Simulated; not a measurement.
cis-NiH2(NCMe)2 (C4H8N2Ni), relaxed as a singlet with RKS PBE0-D4/def2-SVP, starting from the GFN2-xTB geometry. Force threshold 0.02 eV/Å.

The restricted singlet is unstable towards broken spin symmetry in Hartree–Fock (as tested in another run); at PBE0-D4/def2-SVP this wasn't settled. The relaxation made no stability test and no search for a lower SCF solution. No other spin state of charge 0 was run.

Start:

```xyz
15

C    -0.304    0.839   -2.012
C    -0.491    2.096   -2.674
C     0.297   -0.765    2.052
C     0.396   -0.282    3.398
N    -0.154   -0.176   -1.495
N     0.221   -1.164    0.977
Ni    0.091   -1.762   -0.703
H     0.271   -3.109   -0.306
H     0.021   -2.457   -1.934
H    -0.641    1.929   -3.741
H     0.390    2.722   -2.528
H    -1.364    2.604   -2.263
H     0.486   -1.125    4.084
H    -0.494    0.294    3.650
H     1.276    0.355    3.494
```

Question: Estimate the energy that the relaxation releases and the steps that it takes.

Answer: 3.2 kcal/mol, in 9 steps; 29 s on 4 threads of Arm Neoverse V1 on a shared host. No frequencies were taken in this run, so the end may be a saddle point.

Question: Does the start keep its bonding and symmetry?

Answer: By distances, no bond broke or formed. The bond that changes most is N6–Ni7, from 1.79 to 1.84 Å (atoms count from 1). Point group Cs at the start, Cs at the end, both within 0.05 Å.

Question: Predict the relaxed structure.

Answer: 
| atom | x (Å) | y (Å) | z (Å) |
| --- | --- | --- | --- |
| C1 | -0.3216 | 0.9351 | -2.1321 |
| C2 | -0.5219 | 2.1353 | -2.9189 |
| C3 | 0.3128 | -0.7629 | 2.2006 |
| C4 | 0.4330 | -0.4216 | 3.6036 |
| N5 | -0.1627 | -0.0420 | -1.5306 |
| N6 | 0.2205 | -1.0675 | 1.0868 |
| Ni7 | 0.0848 | -1.6416 | -0.6559 |
| H8 | 0.2540 | -3.0487 | -0.3290 |
| H9 | 0.0291 | -2.4466 | -1.8660 |
| H10 | -0.6615 | 1.8765 | -3.9793 |
| H11 | 0.3502 | 2.8003 | -2.8319 |
| H12 | -1.4122 | 2.6791 | -2.5698 |
| H13 | 0.5222 | -1.3346 | 4.2113 |
| H14 | -0.4518 | 0.1391 | 3.9397 |
| H15 | 1.3251 | 0.2001 | 3.7715 |
Bond lengths: 2 × C–C 1.45 Å; 2 × C–N 1.16 Å; 2 × N–Ni 1.84 Å; 6 × C–H 1.10 Å; 2 × H–Ni 1.45 Å.
